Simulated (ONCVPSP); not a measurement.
# Cutoff test, zinc (Zn), ONCV

| Quantity | Value |
| --- | --- |
| Element | Zn (Z = 30) |
| Generator | ONCVPSP 4.0.1 |
| Type | optimised norm-conserving Vanderbilt (ONCV) |
| Functional | LDA (Perdew-Wang 92) |
| Relativity | fully relativistic |
| Frozen core | [Ne] |
| Valence charge | 20 |
| Reference configuration | 3s2 3p6 3d9 (charge +3) |
| Partial waves | 3s: rc 0.85 bohr, ncon 5, nbas 9, qcut 11.2 1/bohr, 2 projectors, debl 0.7 Ha; 3p: rc 0.65 bohr, ncon 4, nbas 9, qcut 12.9 1/bohr, 2 projectors, debl 0.95 Ha; 3d: rc 1.45 bohr, ncon 3, nbas 7, qcut 11.8 1/bohr, 2 projectors, debl 1.9 Ha |
| Local potential | polynomial inside 0.65 bohr (lpopt 3, dvloc0 0 Ha) |
| Core correction | polynomial model core, fcfact 0.55 |

Open shells are filled in proportion to 2j + 1.

In the s channel the program set the typed energies aside and used -6.265, 0.250 Ha. In the p channel the program set the typed energies aside and used -4.555, 0.250 Ha (j = l + 1/2; the other j can differ).

Question: For each optimised wave give the share of its norm inside rc, the residual kinetic energy above qcut (Ha) and the cutoffs (Ha) for errors of 10, 1, 0.1 and 0.01 mHa per electron.

Answer:

| wave | norm inside rc | residual KE | 10 mHa | 1 mHa | 0.1 mHa | 0.01 mHa |
| --- | --- | --- | --- | --- | --- | --- |
| 3s | 0.781 | 2.4e-03 | 53.1 | 105.1 | 292.9 | 334.5 |
| s projector 2 | 0.010 | 1.6e-04 | 30.8 | 51.0 | 66.7 | 172.1 |
| 3p j=3/2 | 0.465 | 1.3e-03 | 37.4 | 89.0 | 540.6 | 654.3 |
| p projector 2 j=3/2 | 0.013 | 7.4e-05 | 25.1 | 36.0 | 77.2 | 529.2 |
| 3p j=1/2 | 0.480 | 1.3e-03 | 38.3 | 89.6 | 547.4 | 657.7 |
| p projector 2 j=1/2 | 0.013 | 7.0e-05 | 25.8 | 36.7 | 76.1 | 489.4 |
| 3d j=5/2 | 0.914 | 6.0e-07 | 44.9 | 52.5 | 58.6 | 63.6 |
| d projector 2 j=5/2 | 0.038 | 2.9e-07 | 37.5 | 47.8 | 55.7 | 61.9 |
| 3d j=3/2 | 0.916 | 6.1e-07 | 45.0 | 52.5 | 58.7 | 63.6 |
| d projector 2 j=3/2 | 0.038 | 2.9e-07 | 37.6 | 47.9 | 55.7 | 62.0 |

The occupied waves need 105 Ha and 547 Ha for 1 and 0.1 mHa.

The ONCVPSP run behind this needed 9.1 s of wall time on one thread (processor not recorded).
